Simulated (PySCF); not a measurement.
ClIn, singlet, geometry from GFN2-xTB (such geometries of metal compounds can be far from the true shape) (core potentials on In).

Input for PySCF:
```python
from pyscf import gto, scf, solvent

mol = gto.Mole()
mol.atom = '''
    In   -0.00000000   -0.00000000   -0.61487643
    Cl    0.00000000    0.00000000    1.77229090
'''
mol.basis = 'def2-svp'
mol.ecp = {'In': 'def2-svp'}
mol.verbose = 4
mol.build()

mf = scf.RHF(mol)
mf = mf.PCM()
mf.with_solvent.method = 'IEF-PCM'
mf.with_solvent.eps = 4.7113
mf.kernel()
```

Predict the dipole moment from HF/def2-SVP, IEF-PCM(chloroform) (PySCF).

3.75 D

Give the Mulliken (on the basis functions themselves) charges in atom order at the level HF/def2-SVP, IEF-PCM(chloroform).

In1 0.55, Cl2 -0.55
